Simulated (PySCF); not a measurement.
Intended: F6Si2, triplet, at the geometry of the source list (a higher spin typed on purpose: for a closed-shell molecule this is an excited state), PySCF with HF/3-21G.

Input for PySCF:
```python
from pyscf import gto, scf

mol = gto.M(
    atom='''
F     1.904600   -0.277000   -1.236200
Si    1.115600   -0.064700    0.119500
F     1.778100    1.223300    0.758000
F     1.603800   -1.252800    1.044400
Si   -1.115600    0.064700   -0.119500
F    -1.603800    1.252800   -1.044400
F    -1.778100   -1.223300   -0.758000
F    -1.904600    0.277000    1.236200
''',
    basis='3-21g',
    charge=0,
    verbose=4,
)

mf = scf.UHF(mol)
mf.kernel()
```

What the program printed (banner, timings and long lists left out):

```
PySCF version 2.14.0

[INPUT] verbose = 4
[INPUT] num. atoms = 8
[INPUT] num. electrons = 82
[INPUT] charge = 0
[INPUT] spin (= nelec alpha-beta = 2S) = 0
[INPUT] symmetry False subgroup None
[INPUT] Mole.unit = angstrom
[INPUT] Symbol           X                Y                Z      unit          X                Y                Z       unit  Magmom
[INPUT]  1 F      1.904600000000  -0.277000000000  -1.236200000000 AA    3.599172376847  -0.523454136505  -2.336079435187 Bohr   0.0
[INPUT]  2 Si     1.115600000000  -0.064700000000   0.119500000000 AA    2.108178464565  -0.122265280259   0.225822271886 Bohr   0.0
[INPUT]  3 F      1.778100000000   1.223300000000   0.758000000000 AA    3.360122022089   2.311701968180   1.432412402420 Bohr   0.0
[INPUT]  4 F      1.603800000000  -1.252800000000   1.044400000000 AA    3.030742758577  -2.367448888855   1.973629964496 Bohr   0.0
[INPUT]  5 Si    -1.115600000000   0.064700000000  -0.119500000000 AA   -2.108178464565   0.122265280259  -0.225822271886 Bohr   0.0
[INPUT]  6 F     -1.603800000000   1.252800000000  -1.044400000000 AA   -3.030742758577   2.367448888855  -1.973629964496 Bohr   0.0
[INPUT]  7 F     -1.778100000000  -1.223300000000  -0.758000000000 AA   -3.360122022089  -2.311701968180  -1.432412402420 Bohr   0.0
[INPUT]  8 F     -1.904600000000   0.277000000000   1.236200000000 AA   -3.599172376847   0.523454136505   2.336079435187 Bohr   0.0

nuclear repulsion = 620.572874465378
number of shells = 44
number of NR pGTOs = 144
number of NR cGTOs = 80
basis = 3-21g
ecp = {}

******** <class 'pyscf.scf.uhf.UHF'> ********
method = UHF
initial guess = minao
damping factor = 0
level_shift factor = 0
DIIS = <class 'pyscf.scf.diis.CDIIS'>
diis_start_cycle = 1
diis_space = 8
diis_damp = 0
SCF conv_tol = 1e-09
SCF conv_tol_grad = None
SCF max_cycles = 50
direct_scf = True
direct_scf_tol = 1e-13
number electrons alpha = 41  beta = 41
Set gradient conv threshold to 3.16228e-05
init E= -1167.71281397912
cycle= 1 E= -1168.3294211813  delta_E= -0.617  |g|= 0.834  |ddm|= 1.94
cycle= 2 E= -1168.52080479247  delta_E= -0.191  |g|= 0.473  |ddm|= 0.986
cycle= 3 E= -1168.57963876779  delta_E= -0.0588  |g|= 0.0282  |ddm|= 0.275
cycle= 4 E= -1168.5804197334  delta_E= -0.000781  |g|= 0.0068  |ddm|= 0.0482
cycle= 5 E= -1168.58046981811  delta_E= -5.01e-05  |g|= 0.00157  |ddm|= 0.0131
cycle= 6 E= -1168.580472542  delta_E= -2.72e-06  |g|= 0.000446  |ddm|= 0.0029
cycle= 7 E= -1168.58047276193  delta_E= -2.2e-07  |g|= 0.000131  |ddm|= 0.000846
cycle= 8 E= -1168.58047278606  delta_E= -2.41e-08  |g|= 2.57e-05  |ddm|= 0.000302
cycle= 9 E= -1168.58047278709  delta_E= -1.03e-09  |g|= 6.41e-06  |ddm|= 6.57e-05
cycle= 10 E= -1168.58047278712  delta_E= -3.68e-11  |g|= 2.93e-06  |ddm|= 1.09e-05
Extra cycle  E= -1168.58047278713  delta_E= -7.28e-12  |g|= 1.61e-06  |ddm|= 3.1e-06
converged SCF energy = -1168.58047278713  <S^2> = 6.89937e-12  2S+1 = 1
```

Q: Why isn't this the intended calculation, and what should change?

A: spin was left out for an open shell. The run ends without an error, but with the wrong result: -1168.58047 Eh against -1168.22969 Eh for the correct input (-220.1 kcal/mol). Signs: electrons (alpha, beta) 41, 41 in place of 42, 40; <S^2> 0.00 in place of 2.01. Mend: spin=2.
```diff
     charge=0,
+    spin=2,
 )
```
